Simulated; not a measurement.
One start relaxed at several levels (unnamed code in def2-TZVP with def2 ECPs; the program runs unrestricted): [HfCl3]+, multiplicity 3.

```xyz
4

Hf     0.1567     0.5914     0.3574
Cl     1.8833    -0.4568    -0.5404
Cl    -0.8347    -0.9882     1.5613
Cl    -1.2054     0.8537    -1.3783
```
Charge +1, spin multiplicity 3.

Bonds are judged by distance (1.2 times the sum of covalent radii, 1.32 for bridging hydrogen, 1.5 where pieces are held stiffly; atoms across a flat four-ring of two O, N, S or halogen bridges, and doubly bridged s-block atoms, are not joined).

The multiplicity alone is fixed; the levels may sit in different spatial states.

```tsv
level	first stationary point	lowering from it (kcal/mol)	final structure	point group	Cl–Hf bonds (Å)	lowest mode (cm⁻¹)	rough cost (core-s, shared machine)
PBE	minimum	0.0	same bonds, trigonal planar	D3h	2.363	36	300
r2SCAN	minimum	0.0	same bonds, trigonal planar	D3h	2.359	38	600
B3LYP (VWN5)	minimum	0.0	same bonds, trigonal planar	D3h	2.370	38	500
PBE0	minimum	0.0	same bonds, trigonal planar	D3h	2.351	28	400
```

Spin–orbit coupling is left out, which matters for heavy atoms.
PBE: At this level the state lies 78.3 kcal/mol above the end found at multiplicity 1.
PBE: At the end point <S²> = 2.00.
r2SCAN: At this level the state lies 80.2 kcal/mol above the end found at multiplicity 1.
r2SCAN, B3LYP (VWN5), PBE0: At the end point <S²> = 2.01.
B3LYP (VWN5): At this level the state lies 80.8 kcal/mol above the end found at multiplicity 1.
PBE0: At this level the state lies 86.7 kcal/mol above the end found at multiplicity 1.
